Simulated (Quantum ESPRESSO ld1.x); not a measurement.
The numbers below are computed, except where a source is named.
All-electron atom: Md86+ in [Ne] 3s2 3p3 (the NIST ground configuration). Code: ld1.x of Quantum ESPRESSO 7.5. Model: Dirac Kohn-Sham, relativistic LDA (MacDonald-Vosko exchange, VWN5 correlation), spin-unpolarised, spherical densities, point nucleus; open shells fill j = l - 1/2 first.

Normalised radial functions P(r) = r R(r) (large component), r in bohr:

```
   r/bohr * 2p3/2, o 3s1/2, + 3p1/2 (the largest magnitude, 4.29, reaches the edge; | marks zero, & curves that meet)
0.0006167                             *+  o
0.0008493                             *+   o
  0.00117                             *+   o
 0.001611                             * +   o
 0.002218                             |*+    o
 0.003055                             |* +    o
  0.00424                             | * +   o
 0.005839                             |   * + o
 0.008042                             |     &+
  0.01107                             | o       &
  0.01525                           o |           +  *
    0.021                     o       |            +      *
  0.02892                 o           |          +             *
  0.04015                  o          |    +                     *
  0.05529                        +  o |                       *
  0.07614             +               |          o    *
   0.1049         +                   |       *           o
   0.1444             +               | *              o
   0.1989                      +      *       o
   0.2739                           + * o
   0.3802                             &
```

2p3/2: eigenvalue -29428 eV, 0 radial nodes, <r> = 0.0498 bohr, 90 % of the charge inside 0.0808 bohr. 3s1/2: eigenvalue -14582.2 eV, 2 radial nodes at r = 0.0131, 0.0581 bohr, <r> = 0.120 bohr, 90 % of the charge inside 0.177 bohr. 3p1/2: eigenvalue -14282.5 eV, 1 radial node at r = 0.0479 bohr, <r> = 0.111 bohr, 90 % of the charge inside 0.168 bohr.

The run behind this took 0.59 s on one thread of Intel Xeon at 2.6 GHz. The host was shared with other jobs.
